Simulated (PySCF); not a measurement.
**Ionisation energy along the 20-electron series**

Calculated with PySCF 2.14 and a two-component X2C-1e Hamiltonian (Gaussian nucleus, no Breit or QED terms), each ion in its own even-tempered basis scaled to its charge; GMP2 freezes [Ne] and drops the highest virtual spinors. Values in eV. NIST values: (m) measured, (s) semi-empirical, (t) theoretical.

```csv
ion,configuration,GHF (spin-free),GMP2 (spin-free),GHF (screened spin-orbit),GMP2 (screened spin-orbit),NIST
Pb⁶²⁺,[Ar] 3d2,6702.9,6702.3,6770.9,6770.7,6767 ± 15 (t)
Po⁶⁴⁺,[Ar] 3d2,7118.9,7118.4,7195.4,7195.2,7191 ± 24 (t)
```

Fill in the row of Bi⁶³⁺.

configuration: [Ar] 3d2; GHF (spin-free): 6909.5; GMP2 (spin-free): 6908.9; GHF (screened spin-orbit): 6981.7; GMP2 (screened spin-orbit): 6981.4; NIST: 6977 ± 19 (t).
